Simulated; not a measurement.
A run for the program: R-CCSD(T)/aug-cc-pVDZ on H2O (SMILES O).

Input:
```yaml
crystal:
  periodic: [false, false, false]
  atoms:
    - {symbol: O, position_ang: [-0.00000000, 0.00000000, 0.38961139]}
    - {symbol: H, position_ang: [0.00000000, 0.76498632, -0.19485569]}
    - {symbol: H, position_ang: [0.00000000, -0.76498632, -0.19485569]}
basis:
  gaussian:
    orbitals: aug-cc-pVDZ
magnetization: {spin_polarized: false}
correlation: {method: ccsd_t, electrons: outside_noble_gas}
scf: {lower_state_search: off}
```

The log:

```
WARN dft: RAYON_NUM_THREADS=4 ignored (pool sized by the plan → 4); use --threads N
Functional definition: HF
these checks for a lower state are left out or cut short: stability, starts, cluster_reference, orbital_swaps, neighbouring_geometries, increment
integrals: 0.01 GiB planned
385 factors; integrals over basis functions are off by at most 7.8e-4 eV
mean field: 0.05 GiB planned
mean field evaluation 1: about -2067.3160 eV, gradient 3.3e1 eV
mean field evaluation 2: about -2067.3153 eV, gradient 3.3e1 eV
mean field evaluation 4: about -2069.1756 eV, gradient 1.5e0 eV
mean field evaluation 8: about -2069.1831 eV, gradient 5.8e-4 eV
mean field -2069.18314021 eV, -76.0410778601 hartree, gradient 2.0e-6 eV, S^2 0.000000; 0 other end points of the search recorded, 0 dependent functions left out
1 core orbitals not correlated
reference -2069.18314021 eV, -76.0410778601 hartree; 4, 4 occupied and 36, 36 virtual orbitals, 385 factors
second order -5.98039894 eV of doubles, -0.00000000 eV of singles
coupled cluster: 0.08 GiB planned
cycle   1  -6.03764713 eV  change   -5.7e-2 eV  update   5.2e-2
cycle   2  -6.15794960 eV  change   -1.2e-1 eV  update   1.4e-2
cycle   3  -6.19402491 eV  change   -3.6e-2 eV  update   7.0e-3
cycle   4  -6.19144904 eV  change    2.6e-3 eV  update   1.2e-3
cycle   5  -6.19116563 eV  change    2.8e-4 eV  update   4.0e-4
cycle   6  -6.19128434 eV  change   -1.2e-4 eV  update   1.1e-4
cycle   7  -6.19124099 eV  change    4.3e-5 eV  update   3.5e-5
cycle   8  -6.19123074 eV  change    1.0e-5 eV  update   9.9e-6
cycle   9  -6.19123091 eV  change   -1.7e-7 eV  update   3.4e-6
perturbative correction -0.14267323 eV, -0.0052431447 hartree
Total energy: -2075.51704436 eV, -76.2738445441 hartree
Checks for a lower state left out: stability, starts, cluster_reference, orbital_swaps, neighbouring_geometries, increment
```

Self-consistency was reached.

Cost: around 0.26 core-seconds (rough).
